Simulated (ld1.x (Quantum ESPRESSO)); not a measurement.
## Cutoff test, francium, TM

- Element: Fr
- Generator: ld1.x (Quantum ESPRESSO) 7.5
- Type: norm-conserving Troullier–Martins (Kleinman–Bylander form)
- Functional: LDA (PZ)
- Relativity: scalar-relativistic
- Frozen core: [Rn]
- Valence charge: 1
- Reference configuration: 6d0 7s0.5 7p0 (charge +0.5)
- Partial waves: 7p (bound, empty): rc 3.60 bohr; 6d (bound, empty): rc 3.85 bohr; 7s (bound): rc 3.70 bohr
- Local potential: the s channel
- Core correction: a·sin(br)/r model core inside 2.50 bohr

The pseudo-atom Hamiltonian at the reference potential is diagonalised in spherical Bessel functions j_l(qr) that vanish at 20 bohr, with q² up to the cutoff. All-electron valence levels (Ry): 7p -0.1514, 6d -0.1574, 7s -0.3083.

Task: How do the lowest levels (Ry) of each channel move with the cutoff, and are there ghosts?

Result:

```json
{"cutoff (Ry)": "8", "p #1": "-0.2595", "p #2": "-0.0499", "d #1": "-0.1574", "d #2": "-0.0176", "s #1": "-0.3079", "f #1": "0.0105", "f #2": "0.1147", "Σ f·Δε (mRy)": "0.2"}
{"cutoff (Ry)": "10", "p #1": "-0.2910", "p #2": "-0.0578", "d #1": "-0.1574", "d #2": "-0.0176", "s #1": "-0.3081", "f #1": "0.0105", "f #2": "0.1147", "Σ f·Δε (mRy)": "0.1"}
{"cutoff (Ry)": "400", "p #1": "-1.3802", "p #2": "-0.1513", "d #1": "-0.1574", "d #2": "-0.0176", "s #1": "-0.3083", "f #1": "0.0105", "f #2": "0.1147", "Σ f·Δε (mRy)": "0.0"}
```

Result: ghost state, extra bound levels that the all-electron valence spectrum of the same l lacks: p at -18.8 eV (a true bound ghost makes a file unfit for plane-wave use); 10 mRy is reached at 6 Ry and 1 mRy at 6 Ry.

The cutoffs count occupied waves only; the empty 7p level needs 21 Ry at the loose tolerance.

Time and hardware: the calculation behind this needed 2.1 s (wall time) on one thread (processor not recorded).
